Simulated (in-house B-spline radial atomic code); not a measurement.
Solving the quasi-particle equation for 7s up of the darmstadtium ion Ds⁴⁺

Configuration [Rn] 5f14 6d5 7s1, highest spin, start Hartree-Fock; correlation leaves out the 16 deepest shells, empty levels kept to 2083.33 hartree. Computed with an all-electron radial atomic-structure program (B-spline basis): all electrons, scalar-relativistic (spin-free one-electron X2C), finite nucleus, each spin shell either full or empty, empty states to l = 9 with an (l + 1/2)⁻⁴ tail; G0W0 by contour deformation at full frequency.

The configuration is carried over from the isoelectronic series.

RPA overbinds a lone outer s electron by self-correlation, and G0W0 tends to as well.

At the mean-field level ε = -51.993 eV the matrix elements are Σx = -21.829 eV, v_xc = -21.829 eV and Σc(ε) = -0.935 eV, and the slope of the correlation self-energy is dΣc/dω = -0.0185. The quasi-particle energy solves E = ε + Σx − v_xc + Σc(E).

(1) What does the linearised equation give?

(2) How does that compare with the full solution and with static screening?

## Answers

(1) Z = 1/(1 − dΣc/dω) = 1/1.0185 = 0.9818. The first-order shift is Σx − v_xc + Σc(ε) = -21.829 − (-21.829) + (-0.935) = -0.935 eV, so E ≈ ε + Z × shift = -51.993 + 0.9818 × (-0.935) = -52.911 eV.

(2) Solving the equation at full frequency dependence gives E = -52.912 eV, where Σc = -0.918 eV and the weight is 0.982; the linearised value is off by 1 meV. Leaving Z out would give -52.928 eV. Static COHSEX puts -1.980 eV in place of Σc and gives -53.973 eV, 1.06 eV deeper.

Timing: the run behind this needed 2.3 s of wall time on one thread of Arm Neoverse N1. The host was shared with other jobs, which can slow a run.
